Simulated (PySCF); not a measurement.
Intended: C2H3AuN (SMILES C[N+]#[C-]->[Au]), doublet, geometry from GFN2-xTB (such geometries of metal compounds can be far from the true shape) (the multiplicity is a formal guess) (core potentials on Au), SVWN5/def2-SVP (PySCF).

Input for PySCF:
```python
from pyscf import gto, scf, dft

mol = gto.Mole()
mol.atom = '''
    Au   -0.543394   -0.356686   -0.257016
    C     2.636824    1.861519    1.475095
    N     1.533168    1.141617    0.961007
    C     1.271110    0.474433   -0.026466
    H     2.335580    2.901893    1.614439
    H     3.515785    1.824873    0.820775
    H     2.896987    1.444385    2.450215
'''
mol.basis = '6-311g**'
mol.charge = 0
mol.spin = 1
mol.verbose = 3
mol.build()

mf = dft.UKS(mol)
mf.xc = 'lda,vwn'
mf.kernel()
```

It wrote (shortened):

```
Traceback (most recent call last):
  File "site-packages/pyscf/gto/basis/__init__.py", line 718, in load
  File "site-packages/pyscf/gto/basis/parse_nwchem.py", line 102, in load
pyscf.lib.exceptions.BasisNotFoundError: Basis set not found for Au

During handling of the above exception, another exception occurred:

Traceback (most recent call last):
  File "site-packages/pyscf/gto/basis/__init__.py", line 737, in load
  File "site-packages/basis_set_exchange/api.py", line 246, in get_basis
KeyError: 'Element au (Z=79) not found in basis 6-311g** version 0'

During handling of the above exception, another exception occurred:

Traceback (most recent call last):
  File "input.py", line 17, in <module>
  File "site-packages/pyscf/gto/mole.py", line 2563, in build
  File "site-packages/pyscf/gto/mole.py", line 458, in format_basis
  File "site-packages/pyscf/gto/mole.py", line 493, in converter
  File "site-packages/pyscf/gto/mole.py", line 486, in load
  File "site-packages/pyscf/gto/basis/__init__.py", line 740, in load
pyscf.lib.exceptions.BasisNotFoundError: Basis set not found for Au in 6-311g**
```

Problem. What went wrong, and how is it mended?

Solution. 6-311G** has no functions for one of the elements. The run stops with an error: `pyscf.lib.exceptions.BasisNotFoundError: Basis set not found for Au in 6-311g**`. Mend: use a set that covers all elements, such as def2-SVP.
```diff
 '''
-mol.basis = '6-311g**'
+mol.basis = 'def2-svp'
+mol.ecp = {'Au': 'def2-svp'}
 mol.charge = 0
```
The mended run converges to -266.98528 Eh.
